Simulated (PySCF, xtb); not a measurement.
CH₇AlO₂Si, SMILES C[SiH2][Al]([OH])[OH].

GFN2-xTB run with xtb 6.7.1 at its own geometry gives an orbital gap of 4.00 eV and a dipole moment of 0.94 D.

Coordinates come from a PBE0-D3(BJ)/def2-SVP optimisation. The structure was generated by enumeration; whether it is a known compound was not checked. Other conformers were not sampled.

Problem. What does PBE/def2-TZVP in PySCF give? (Estimate from the structure and the level; the computed values follow.)

Solution. gap 5.28 eV (levels -6.58 and -1.30 eV), dipole 2.03 D.
